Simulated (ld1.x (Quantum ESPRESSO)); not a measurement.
## lanthanum: TM semilocal pseudisation with PBEsol, scalar-relativistic reference atom.

Input for ld1.x (Quantum ESPRESSO) 7.5:

```
&input
   title='La', zed=57., rel=1, dft='PBESOL', iswitch=3,
   config='[Xe] 4f0 5d1 6s1.75 6p0.25',
   nld=4, rlderiv=3.85, eminld=-5.0, emaxld=5.0, deld=0.02
 /
 &inputp
   pseudotype=1, tm=.true., lloc=0,
   nlcc=.false.,
   file_pseudopw='La.pp', file_wfcaegen='ae.wfc', file_wfcncgen='nc.wfc'
 /
4
5P  2  1   6.00   0.00  2.05  2.05  0.0
5D  3  2   1.00   0.00  3.55  3.55  0.0
4F  4  3   0.00   0.00  1.35  1.35  0.0
5S  1  0   2.00   0.00  1.85  1.85  0.0
 &test
   configts(1)='4f0 5s2 5p6 5d1 6s1.75 6p0.25'
 /
```

Command:

```bash
ld1.x < La.in > La.out
```

The program printed (shortened: banner, matrices, multipoles, cross overlaps and the repeated all-electron block are left out):

```
Program LD1 v.7.5
     --------------------------- All-electron run ----------------------------

     La
     scalar relativistic calculation

     atomic number is 57.00
     dft =PBESOL   lsd =0 sic =0 latt =0  beta=0.20 tr2=1.0E-14
     Exchange-correlation= PBESOL
                           (   1   4  10   8   0   0   0)
     mesh =1253 r(mesh) = 100.17801 a.u. xmin = -7.00 dx = 0.01250
     1 Ry =  13.60569312 eV, c = 137.03599908

     n l     nl                  e(Ry)          e(Ha)          e(eV)
     1 0     1S 1( 2.00)     -2846.9637     -1423.4818    -38734.9140
     2 0     2S 1( 2.00)      -453.2491      -226.6246     -6166.7685
     2 1     2P 1( 6.00)      -406.2834      -203.1417     -5527.7679
     3 0     3S 1( 2.00)       -96.9460       -48.4730     -1319.0175
     3 1     3P 1( 6.00)       -81.9510       -40.9755     -1115.0003
     4 0     4S 1( 2.00)       -19.5808        -9.7904      -266.4097
     4 1     4P 1( 6.00)       -14.7036        -7.3518      -200.0532
     3 2     3D 1(10.00)       -60.3955       -30.1977      -821.7223
     5 0     5S 1( 2.00)        -2.8837        -1.4418       -39.2345
     5 1     5P 1( 6.00)        -1.6670        -0.8335       -22.6813
     4 2     4D 1(10.00)        -7.6482        -3.8241      -104.0594
     4 3     4F 1( 0.00)        -0.3435        -0.1717        -4.6735
     5 2     5D 1( 1.00)        -0.2447        -0.1223        -3.3287
     6 0     6S 1( 1.75)        -0.2842        -0.1421        -3.8663
     6 1     6P 1( 0.25)        -0.1087        -0.0544        -1.4793

     final scf error:  3.5E-15 reached in  24 iterations

     Etot =  -16979.968631 Ry,   -8489.984315 Ha, -231024.242427 eV

     Ekin =   17960.308443 Ry,    8980.154221 Ha,  244362.445068 eV
     Encl =  -41098.641953 Ry,  -20549.320976 Ha, -559175.510178 eV
     Eh   =    6557.917377 Ry,    3278.958689 Ha,   89225.011360 eV
     Exc  =    -399.552498 Ry,    -199.776249 Ha,   -5436.188676 eV

     normalization and overlap integrals

     s(1S/1S) =  1.000000  <r> =   0.0251  <r2> =    0.0009  r(max) =   0.0161
     s(2S/2S) =  1.000000  <r> =   0.1075  <r2> =    0.0136  r(max) =   0.0914
     s(2P/2P) =  1.000000  <r> =   0.0943  <r2> =    0.0108  r(max) =   0.0729
     s(3S/3S) =  1.000000  <r> =   0.2853  <r2> =    0.0930  r(max) =   0.2610
     s(3P/3P) =  1.000000  <r> =   0.2833  <r2> =    0.0930  r(max) =   0.2546
     s(4S/4S) =  1.000000  <r> =   0.6544  <r2> =    0.4830  r(max) =   0.6108
     s(4P/4P) =  1.000000  <r> =   0.6933  <r2> =    0.5464  r(max) =   0.6341
     s(3D/3D) =  1.000000  <r> =   0.2600  <r2> =    0.0798  r(max) =   0.2111
     s(5S/5S) =  1.000000  <r> =   1.5557  <r2> =    2.7184  r(max) =   1.4112
     s(5P/5P) =  1.000000  <r> =   1.8028  <r2> =    3.6829  r(max) =   1.5792
     s(4D/4D) =  1.000000  <r> =   0.7679  <r2> =    0.6838  r(max) =   0.6750
     s(4F/4F) =  1.000000  <r> =   1.1782  <r2> =    1.8637  r(max) =   0.7460
     s(5D/5D) =  1.000000  <r> =   2.9756  <r2> =   10.6514  r(max) =   2.2132
     s(6S/6S) =  1.000000  <r> =   4.3829  <r2> =   21.7061  r(max) =   3.7884
     s(6P/6P) =  1.000000  <r> =   5.8797  <r2> =   39.5615  r(max) =   4.9256

     ------------------------ End of All-electron run ------------------------

     --------------------- Generating NC pseudopotential ---------------------

      Generating local pot.: lloc=0, matching radius rcloc =   1.8500

      Wfc   5P  rcut= 2.028  Using Troullier-Martins method

      Wfc   5D  rcut= 3.515  Using Troullier-Martins method

      Wfc   4F  rcut= 1.359  Using Troullier-Martins method

       Warning: n=3, l=1 expected 1 nodes, found 0
       Setting wfc to zero for this iteration
       (This warning will only be printed once per wavefunction)

     ------------------- End of pseudopotential generation -------------------

     Computing logarithmic derivative in   3.86020

       Warning: n=2, l=0 expected 1 nodes, found 0
       Setting wfc to zero for this iteration
       (This warning will only be printed once per wavefunction)

       Warning: n=1, l=0 expected 0 nodes, found 1
       Setting wfc to zero for this iteration
       (This warning will only be printed once per wavefunction)

       Warning: n=2, l=1 expected 0 nodes, found 1
       Setting wfc to zero for this iteration
       (This warning will only be printed once per wavefunction)

     Message from routine run_pseudo:
     Warning: convergence not achieved

     [... 2 repeated lines left out ...]
       (This warning will only be printed once per wavefunction)

     Computing logarithmic derivative in   3.86020
     Computing the partial wave expansion
       no projector for channel:   0
     R is outside the sphere for l=    1 j= 0.00
     R is outside the sphere for l=    2 j= 0.00
     R is outside the sphere for l=    3 j= 0.00

     ---------------------- Testing the pseudopotential ----------------------

     La
     scalar relativistic calculation

     atomic number is 57.00   valence charge is 11.00
     dft =PBESOL   lsd =0 sic =0 latt =0  beta=0.20 tr2=1.0E-14
     mesh =1253 r(mesh) = 100.17801 xmin = -7.00 dx = 0.01250

     n l     nl             e AE (Ry)        e PS (Ry)    De AE-PS (Ry)
     4 3     4F   1( 0.00)       -0.34349       -0.34349        0.00000
     1 0     5S   1( 2.00)       -2.88368       -4.08031        1.19662  !
     2 1     5P   1( 6.00)       -1.66704       -2.83806        1.17102  !
     3 2     5D   1( 1.00)       -0.24465       -0.50336        0.25870  !
     2 0     6S   1( 1.75)       -0.28417       -0.00000       -0.28417  !
     3 1     6P   1( 0.25)       -0.10873       -0.00000       -0.10873  !

     eps = 1.2E-11  iter =201

     Etot =  -16979.968631 Ry,   -8489.984315 Ha, -231024.242427 eV
     Etotps =   -60.328758 Ry,     -30.164379 Ha,    -820.814569 eV

     Ekin =      14.083725 Ry,       7.041862 Ha,     191.618839 eV
     Encl =    -105.214534 Ry,     -52.607267 Ha,   -1431.516666 eV
     Ehrt =      36.764998 Ry,      18.382499 Ha,     500.213281 eV
     Ecxc =      -7.060258 Ry,      -3.530129 Ha,     -96.059700 eV
     Epseu=       1.097311 Ry,       0.548656 Ha,      14.929677 eV

     ---------------------- End of pseudopotential test ----------------------
```

Generation and configuration tests took about 8.8 s on one core of a shared server CPU.

Transferability test of the new file with ld1.x, input:

```
&input
   title='La', zed=57., rel=1, dft='PBESOL', iswitch=2,
   config='[Xe] 4f0 5d1 6s1.75 6p0.25'
 /
 &test
   file_pseudo='La.pp', nconf=8,
   configts(1)='4f0 5s2 5p6 5d1 6s1.75 6p0.25',
   configts(2)='4f0 5s2 5p6 5d1 6s2 6p0',
   configts(3)='4f0 5s2 5p6 5d1 6s1 6p0',
   configts(4)='4f0 5s2 5p6 5d1 6s0 6p0',
   configts(5)='4f0 5s2 5p6 5d1 6s1 6p1',
   configts(6)='4f0 5s2 5p6 5d1 6s0 6p2',
   configts(7)='4f0 5s1 5p6 5d1 6s2 6p0',
   configts(8)='4f0 5s2 5p6 5d0 6s2 6p0'
 /
```

```bash
ld1.x < La.test.in > La.test.out
```

Pseudopotential blocks of its output, shortened (energy terms left out; the distinct warnings before each block abridged to one line each):

```
     Warning: convergence not achieved
     Warning: n=1, l=0 expected 0 nodes, found 1
     Warning: n=2, l=0 expected 1 nodes, found 0
     Warning: n=2, l=1 expected 0 nodes, found 1
     ---------------------- Testing the pseudopotential ----------------------

     n l     nl             e AE (Ry)        e PS (Ry)    De AE-PS (Ry)
     4 3     4F   1( 0.00)       -0.34349       -0.34349        0.00000
     1 0     5S   1( 2.00)       -2.88368       -3.74618        0.86249  !
     2 1     5P   1( 6.00)       -1.66704       -2.52090        0.85386  !
     3 2     5D   1( 1.00)       -0.24465       -0.00000       -0.24465  !
     2 0     6S   1( 1.75)       -0.28417       -0.00000       -0.28417  !
     3 1     6P   1( 0.25)       -0.10873       -0.00000       -0.10873  !

     eps = 1.2E-01  iter =201

     Etot =  -16979.968631 Ry,   -8489.984315 Ha, -231024.242427 eV
     Etotps =   -57.939367 Ry,     -28.969683 Ha,    -788.305247 eV

     ---------------------- End of pseudopotential test ----------------------

          Warning: convergence not achieved
     ---------------------- Testing the pseudopotential ----------------------

     n l     nl             e AE (Ry)        e PS (Ry)    De AE-PS (Ry)
     4 3     4F   1( 0.00)       -0.32255       -0.24598       -0.07657  !
     1 0     5S   1( 2.00)       -2.86261       -2.78614       -0.07647  !
     2 1     5P   1( 6.00)       -1.64630       -1.56965       -0.07665  !
     3 2     5D   1( 1.00)       -0.22803       -0.15315       -0.07488  !
     2 0     6S   1( 2.00)       -0.27231       -0.21103       -0.06128  !
     3 1     6P   1( 0.00)       -0.09838       -0.09838        0.00000

     eps = 3.1E-11  iter =201

     Etot =  -16980.012292 Ry,   -8490.006146 Ha, -231024.836475 eV
     Etotps =   -62.133015 Ry,     -31.066507 Ha,    -845.362730 eV
     dEtot_ae =      -0.043662 Ry
     dEtot_ps =      -4.193648 Ry,   Delta E=       4.149986 Ry

     ---------------------- End of pseudopotential test ----------------------

          Warning: convergence not achieved
     ---------------------- Testing the pseudopotential ----------------------

     n l     nl             e AE (Ry)        e PS (Ry)    De AE-PS (Ry)
     4 3     4F   1( 0.00)       -0.75174       -0.66900       -0.08274  !
     1 0     5S   1( 2.00)       -3.29167       -3.20927       -0.08240  !
     2 1     5P   1( 6.00)       -2.07391       -1.99118       -0.08274  !
     3 2     5D   1( 1.00)       -0.62685       -0.54532       -0.08153  !
     2 0     6S   1( 1.00)       -0.61532       -0.55014       -0.06518  !
     3 1     6P   1( 0.00)       -0.39569       -0.39569        0.00000

     eps = 1.6E-11  iter =201

     Etot =  -16979.571367 Ry,   -8489.785684 Ha, -231018.837384 eV
     Etotps =   -61.755762 Ry,     -30.877881 Ha,    -840.229946 eV
     dEtot_ae =       0.397263 Ry
     dEtot_ps =      -3.816395 Ry,   Delta E=       4.213658 Ry

     ---------------------- End of pseudopotential test ----------------------

          Warning: convergence not achieved
     ---------------------- Testing the pseudopotential ----------------------

     n l     nl             e AE (Ry)        e PS (Ry)    De AE-PS (Ry)
     4 3     4F   1( 0.00)       -1.25042       -1.16895       -0.08147  !
     1 0     5S   1( 2.00)       -3.78919       -3.70884       -0.08035  !
     2 1     5P   1( 6.00)       -2.56689       -2.48559       -0.08130  !
     3 2     5D   1( 1.00)       -1.07754       -0.99546       -0.08207  !
     2 0     6S   1( 0.00)       -0.98395       -0.92099       -0.06297  !
     3 1     6P   1( 0.00)       -0.71909       -0.71909        0.00000

     eps = 5.4E-12  iter =201

     Etot =  -16978.774095 Ry,   -8489.387047 Ha, -231007.989939 eV
     Etotps =   -61.022932 Ry,     -30.511466 Ha,    -830.259285 eV
     dEtot_ae =       1.194536 Ry
     dEtot_ps =      -3.083565 Ry,   Delta E=       4.278101 Ry

     ---------------------- End of pseudopotential test ----------------------

          Warning: convergence not achieved
     Warning: n=3, l=2 expected 0 nodes, found 1
     ---------------------- Testing the pseudopotential ----------------------

     n l     nl             e AE (Ry)        e PS (Ry)    De AE-PS (Ry)
     4 3     4F   1( 0.00)       -0.40402       -0.40402        0.00000
     1 0     5S   1( 2.00)       -2.94459       -0.00000       -2.94459  !
     2 1     5P   1( 6.00)       -1.72682       -0.00000       -1.72682  !
     3 2     5D   1( 1.00)       -0.29190       -0.00000       -0.29190  !
     2 0     6S   1( 1.00)       -0.31663       -0.00005       -0.31658  !
     3 1     6P   1( 1.00)       -0.13663       -0.03930       -0.09733  !

     eps = 1.4E-01  iter =201

     Etot =  -16979.835328 Ry,   -8489.917664 Ha, -231022.428756 eV
     Etotps =   -18.141902 Ry,      -9.070951 Ha,    -246.833157 eV
     dEtot_ae =       0.133302 Ry
     dEtot_ps =      39.797465 Ry,   Delta E=     -39.664162 Ry

     ---------------------- End of pseudopotential test ----------------------

          Warning: convergence not achieved
     ---------------------- Testing the pseudopotential ----------------------

     n l     nl             e AE (Ry)        e PS (Ry)    De AE-PS (Ry)
     4 3     4F   1( 0.00)       -0.48022       -0.62428        0.14406  !
     1 0     5S   1( 2.00)       -3.02123       -3.70884        0.68761  !
     2 1     5P   1( 6.00)       -1.80170       -2.48559        0.68389  !
     3 2     5D   1( 1.00)       -0.34984       -0.99546        0.64563  !
     2 0     6S   1( 0.00)       -0.35383       -0.37806        0.02423  !
     3 1     6P   1( 2.00)       -0.16781       -0.01055       -0.15726  !

     eps = 1.6E-12  iter =201

     Etot =  -16979.652357 Ry,   -8489.826178 Ha, -231019.939303 eV
     Etotps =   -61.044030 Ry,     -30.522015 Ha,    -830.546335 eV
     dEtot_ae =       0.316274 Ry
     dEtot_ps =      -3.104663 Ry,   Delta E=       3.420936 Ry

     ---------------------- End of pseudopotential test ----------------------

          Warning: convergence not achieved
     ---------------------- Testing the pseudopotential ----------------------

     n l     nl             e AE (Ry)        e PS (Ry)    De AE-PS (Ry)
     4 3     4F   1( 0.00)       -1.16041       -1.05950       -0.10090  !
     1 0     5S   1( 1.00)       -3.63477       -3.53916       -0.09561  !
     2 1     5P   1( 6.00)       -2.37592       -2.28176       -0.09417  !
     3 2     5D   1( 1.00)       -0.82057       -0.72933       -0.09124  !
     2 0     6S   1( 2.00)       -0.71587       -0.65006       -0.06581  !
     3 1     6P   1( 0.00)       -0.46243       -0.46243        0.00000

     eps = 5.9E-12  iter =201

     Etot =  -16976.774559 Ry,   -8488.387280 Ha, -230980.784868 eV
     Etotps =   -58.980986 Ry,     -29.490493 Ha,    -802.477191 eV
     dEtot_ae =       3.194072 Ry
     dEtot_ps =      -1.041619 Ry,   Delta E=       4.235690 Ry

     ---------------------- End of pseudopotential test ----------------------

          Warning: convergence not achieved
     ---------------------- Testing the pseudopotential ----------------------

     n l     nl             e AE (Ry)        e PS (Ry)    De AE-PS (Ry)
     4 3     4F   1( 0.00)       -0.91696       -0.82125       -0.09570  !
     1 0     5S   1( 2.00)       -3.45162       -3.35888       -0.09274  !
     2 1     5P   1( 6.00)       -2.22084       -2.12984       -0.09100  !
     3 2     5D   1( 0.00)       -0.73169       -0.64508       -0.08661  !
     2 0     6S   1( 2.00)       -0.68300       -0.61549       -0.06750  !
     3 1     6P   1( 0.00)       -0.44629       -0.44629        0.00000

     eps = 1.1E-12  iter =201

     Etot =  -16979.541652 Ry,   -8489.770826 Ha, -231018.433085 eV
     Etotps =   -61.743852 Ry,     -30.871926 Ha,    -840.067901 eV
     dEtot_ae =       0.426979 Ry
     dEtot_ps =      -3.804485 Ry,   Delta E=       4.231464 Ry

     ---------------------- End of pseudopotential test ----------------------
```
